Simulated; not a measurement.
Basis-set extrapolation for CCl$_{2}$NSi, SMILES `N#C[Si](Cl)Cl` radical (PBE0-D4/def2-TZVP geometry, frozen core). Multiplicity 2, UHF reference.

|  | def2-TZVPP | def2-QZVPP |
| --- | --- | --- |
| HF | -1300.388817 | -1300.426611 |
| MP2 correlation | -0.793367 | -0.862728 |
| CCSD(T) correlation | -0.871176 | not run |

Energies in hartree. Use E(X) = E(∞) + A·exp(−7.88·√X) for Hartree–Fock and E(X) = E(∞) + B·X^(−2.97) for correlation, with X = 3 and 4, and add CCSD(T) minus MP2 of the smaller set to the MP2 limit.

What is the CCSD(T) energy at the basis-set limit?

HF limit: -1300.426611 + (-0.037794) × 0.13774 = -1300.43182. MP2 limit: -0.862728 + (-0.069361) × 0.74074 = -0.91411. Higher-order term: -0.871176 − (-0.793367) = -0.07781. Total: -1301.42374 hartree, 429.9 kJ/mol below CCSD(T)/def2-TZVPP.

Wall-clock times of runs on this molecule (5 atoms): PBE0-D4/def2-TZVPP single point, 3.4 s; CCSD(T)/def2-TZVPP single point, 1.9 min. They ran on 4 threads (processor not recorded). The program was a development build.
